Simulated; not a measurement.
The numbers below are computed, except where a source is named.
Db2+, configuration [Rn] 5f14 6d2 7s1 (the NIST ground configuration). Code: a radial shooting solver on a logarithmic mesh with Libxc functionals. Model: Dirac Kohn-Sham, Slater X-alpha with alpha = 1.04, spin-unpolarised, spherical densities, finite nucleus; open shells fill j = l - 1/2 first; Fermi nuclear charge, rms radius 5.96 fm (estimated from 0.836 A^(1/3) + 0.57 fm).

Unscreened Slater integrals over Kohn-Sham orbitals (hartree). Large and small components are both included. Empty in this configuration: 6d5/2.

integral            value
F0(7s1/2,7s1/2)   0.34316
F0(7s1/2,6d3/2)   0.38348
G2(7s1/2,6d3/2)   0.13295
F0(7s1/2,5f7/2)   0.43391
G3(7s1/2,5f7/2)  0.022385
F0(7s1/2,5f5/2)   0.43489
G3(7s1/2,5f5/2)  0.021513
F0(7s1/2,6d5/2)   0.37732
G2(7s1/2,6d5/2)   0.14541
F0(6d3/2,6d3/2)   0.46397
F2(6d3/2,6d3/2)   0.24780
F0(6d3/2,5f7/2)   0.57620
F2(6d3/2,5f7/2)   0.17938
G3(6d3/2,5f7/2)  0.064917
G5(6d3/2,5f7/2)  0.050502
F0(6d3/2,5f5/2)   0.57811
F2(6d3/2,5f5/2)   0.17502
G1(6d3/2,5f5/2)  0.072800
G3(6d3/2,5f5/2)  0.060536
F0(6d3/2,6d5/2)   0.45100
F2(6d3/2,6d5/2)   0.24032
G2(6d3/2,6d5/2)   0.23943
G4(6d3/2,6d5/2)   0.16003
F0(5f7/2,5f7/2)    1.0340
F2(5f7/2,5f7/2)   0.52046
F4(5f7/2,5f7/2)   0.34353
F6(5f7/2,5f7/2)   0.25381
F0(5f7/2,5f5/2)    1.0473
F2(5f7/2,5f5/2)   0.52715
F4(5f7/2,5f5/2)   0.34807
G2(5f7/2,5f5/2)   0.52593
G4(5f7/2,5f5/2)   0.34741
G6(5f7/2,5f5/2)   0.25677
F0(5f7/2,6d5/2)   0.54888
F2(5f7/2,6d5/2)   0.16108
F4(5f7/2,6d5/2)  0.080269
G1(5f7/2,6d5/2)  0.064636
G3(5f7/2,6d5/2)  0.054223
G5(5f7/2,6d5/2)  0.042558
F0(5f5/2,5f5/2)    1.0612
F2(5f5/2,5f5/2)   0.53459
F4(5f5/2,5f5/2)   0.35326
F0(5f5/2,6d5/2)   0.55054
F2(5f5/2,6d5/2)   0.15695
F4(5f5/2,6d5/2)  0.077073
G1(5f5/2,6d5/2)  0.058834
G3(5f5/2,6d5/2)  0.050446
G5(5f5/2,6d5/2)  0.039879
F0(6d5/2,6d5/2)   0.43928
F2(6d5/2,6d5/2)   0.23477
F4(6d5/2,6d5/2)   0.15681

The run behind this took 0.27 s of wall time on one thread (processor not recorded).
